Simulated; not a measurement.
`[I][SnH]([I])[I]` + `C=CF` → `[I][SnH2][I]` + `F/C=C\I`  (formal exchange of groups at the Sn–I bond)

Calculated with an electronic-structure code (gas phase, PBE0-D4/def2-TZVP geometries, no zero-point term in ΔE). CCSD(T)/CBS adds triple-zeta CCSD(T) − MP2 to the extrapolated MP2 energy (def2 sets, frozen cores). def2 core potentials past Kr. For I, Sn outer-core shells are correlated without core-valence functions, which leaves a few kJ/mol of doubt a bond.

```csv
level,ΔE (kJ/mol)
HF/def2-TZVPP,173.4
MP2/def2-TZVPP,162.7
SCS-MP2/def2-QZVPP,167.1
CCSD/CBS(def2),170.8
```

Question: What does CCSD(T)/CBS give? (Best estimate.)

Answer: the program gave: +168.9 kJ/mol. The listed levels differ from it by 4.5, -6.2, -1.8, 1.9 kJ/mol.

Largest T1 diagnostic among the species: 0.012.

The D4 term adds +4.9 kJ/mol with B3LYP and +3.0 kJ/mol with PBE0; it sums over pairs of atoms, weighted by their polarisabilities, and B3LYP, whose exchange is more repulsive, gets the larger term. In def2-TZVPP, CCSD(T) changes the Hartree–Fock value by −19.6 kJ/mol (the triples alone add −1.9 kJ/mol) and MP2 changes it by −10.8 kJ/mol. From PBE to PBE0 (25 % exact exchange), in def2-TZVPP and without D4, ΔE moves by +5.4 kJ/mol.

CCSD(T)/CBS has its own doubt, a few kJ/mol and more with outer-core shells, so smaller differences from it don't rank the levels.

B3LYP here is the variant with VWN-RPA as its local correlation; programs differ in this.

Wall-clock times of runs on species here (5 to 6 atoms): PBE0-D4/def2-TZVPP single point (4 runs), 1.1 to 3.9 s each; MP2/def2-QZVPP single point (4 runs), 5.5 to 16 s each; CCSD(T)/def2-TZVPP single point (4 runs), 9 s to 7 min each; PBE0-D4/def2-TZVP vibrational analysis (3 runs), 30 s to 2.1 min each. They ran on 2 to 4 threads of Arm Neoverse V2 (where recorded). Some hosts were shared with other jobs. The program was a development build.
